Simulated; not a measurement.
One change: `CN[SiH](N)N` becomes `N[SiH](N)N`.

PBE0-D4/def2-TZVP geometries, multiplicity 1. Each molecule was computed in one conformer, which needn't be the lowest.

```csv
property,`CN[SiH](N)N`
LUMO energy (ωB97M-V/def2-TZVPP) / eV,2.45
LUMO energy (B3LYP/def2-TZVPP) / eV,0.75
LUMO energy (PBE/def2-TZVPP) / eV,0.29
size of the dipole moment (B3LYP/def2-TZVPP) / D,1.36
HOMO–LUMO gap (PBE0/def2-TZVPP) / eV,7.61
HOMO–LUMO gap (B3LYP/def2-TZVPP) / eV,7.05
```

Q: What does the change do to each property? (Estimate.)

A: the program gave:
```json
{"property": "LUMO energy (ωB97M-V/def2-TZVPP) / eV", "`N[SiH](N)N`": "2.45", "shift": "0.00"}
{"property": "LUMO energy (B3LYP/def2-TZVPP) / eV", "`N[SiH](N)N`": "0.73", "shift": "-0.02"}
{"property": "LUMO energy (PBE/def2-TZVPP) / eV", "`N[SiH](N)N`": "0.28", "shift": "-0.01"}
{"property": "size of the dipole moment (B3LYP/def2-TZVPP) / D", "`N[SiH](N)N`": "1.10", "shift": "-0.26"}
{"property": "HOMO–LUMO gap (PBE0/def2-TZVPP) / eV", "`N[SiH](N)N`": "7.95", "shift": "0.34"}
{"property": "HOMO–LUMO gap (B3LYP/def2-TZVPP) / eV", "`N[SiH](N)N`": "7.34", "shift": "0.29"}
```

Dipoles are sizes alone; their direction can turn.

B3LYP here is the variant with VWN-RPA as its local correlation; programs differ in this.

Positive LUMOs are unbound, so they and the gaps depend on the basis.

Wall-clock times of runs on species here (11 to 14 atoms): PBE0-D4/def2-TZVPP single point (2 runs), 2.2 to 3.5 s each; B97M-V/def2-TZVPP single point, 6 s; wB97M-V/def2-TZVPP single point (2 runs), 8 to 14 s each; PBE0-D4/def2-TZVP relaxation (2 runs), 18 to 34 s each; PBE0-D4/def2-TZVP vibrational analysis, 89 s. They ran on 4 threads of Arm Neoverse V1. The hosts were shared, and the program was a development build.
